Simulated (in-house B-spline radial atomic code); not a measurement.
# Binding energies in Am XXXIII (Am32+)

NIST's tabulated ground configuration is [Kr] 4d10 4f14 5s2 5p1; each binding energy is the energy of the ion with one electron taken from that subshell, relaxed, less that of the parent. All numbers are computed (Dirac-Hartree-Fock, average of configuration; Fermi nucleus of rms radius 5.9048 fm) with an all-electron radial atomic-structure program (B-spline basis), not measured. Energies include first-order Breit, QED and recoil terms.

| subshell | X-ray name | binding energy (eV) | -ε (eV) | relaxation (eV) |
| --- | --- | --- | --- | --- |
| 1s | K | 125975 | 126889.2 | 90.3 |
| 2s | L1 | 24802.2 | 24966.9 | 48.0 |
| 3s | M1 | 7102.5 | 7149.9 | 21.8 |
| 3d3/2 | M4 | 5064.1 | 5097.4 | 23.5 |
| 3d5/2 | M5 | 4858.2 | 4887.4 | 22.4 |
| 4s | N1 | 2552.7 | 2564.8 | 5.2 |
| 4d3/2 | N4 | 1806.4 | 1812.9 | 4.5 |
| 4d5/2 | N5 | 1753.8 | 1759.2 | 4.1 |
| 4f5/2 | N6 | 1383.7 | 1389.0 | 5.0 |
| 4f7/2 | N7 | 1369.8 | 1374.6 | 4.7 |
| 5s | O1 | 1190.5 | 1193.2 | 0.5 |
| 5p | O2,3 | 1061 | 1062.7 | 0.4 |

Relaxation = -ε minus the binding energy without Breit, QED and recoil terms.

Q: What does it cost to remove both a 3d5/2 and a 4s electron?

A: 7491.4 eV, which is 80.49 eV more than the two single binding energies together.

Q: What does it cost to remove both a 3d5/2 and a 5p electron?

A: 5967.2 eV, which is 48.05 eV more than the two single binding energies together.

Q: What does it cost to remove two 1s electrons?

A: 254140 eV, which is 2190 eV more than the two single binding energies together.

Cost: 24 timed runs behind this needed 1.1 to 2.4 s of wall time each (median 1.7 s), on one thread (processor not recorded).
